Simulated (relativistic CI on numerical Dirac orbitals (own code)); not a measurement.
## One change at a time: Rg CX

Base calculation: Dirac-Coulomb-Breit CI, separate exchange-only KLI orbitals for each configuration, model QED (radiative potential, 1s self-energy scaled to tabulated hydrogen-like ionisation energies up to Z = 110 and extrapolated), unscaled Slater integrals.

Configuration list: 1s2, 1s.2s, 1s.2p, 1s.3s, 1s.3p, 1s.3d, 1s.4s, 1s.4p, 1s.4d, 1s.4f, 1s.5s, 1s.5p, 1s.5d, 1s.5f, 1s.5g, 1s.6s, 1s.6p, 1s.6d, 2s2. Levels of other configurations are missing.

Variants: (1) Breit term removed; (2) configuration mixing switched off. Shifts of the energy above 1s2 1S_0, in eV, for the lowest level and the first level of each name with at least 55 % of one term (blank where a level changes its place among those of its configuration and J or its character, or is not in the variant):

```tsv
Level	Base	Δ(1)	Δ(2)
1s2 1S_0	0	0	0
1s.2s 3S_1	151360	+645	-3
1s.2p 3P°_1	151392	+643	-3
1s.2p 3P°_0	151668	+332	-1
1s.2s 1S_0	151826	+492	-2
1s.2p 3P°_2	162994	+631	-3
1s.2p 1P°_1	163070	+606	-3
1s.3p 3P°_1	183138	+644	-3
1s.3s 3S_1	183140	+644	-3
1s.3p 3P°_0	183205	+568	-3
1s.3s 1S_0	183261	+602	-4
1s.3p 3P°_2	186597	+640	-3
1s.3d 3D_2	186599	+649	-3
1s.3d 3D_1	186613	+634	-3
```

At this charge energies of transitions that change n are usually good to better than 1 %, and those within a shell (Δn = 0) to a few per cent.

Ionisation energy from the two ground configurations alone: base 205970 eV; Breit term removed 206616 eV.

LS names give the leading component of a level, which can be under half, so a name can repeat, a term be missing and a line seem to break the LS rules.

Time and hardware: 3 timed runs behind this took 0.4 to 4 s of wall time each, on one thread (processor not recorded).
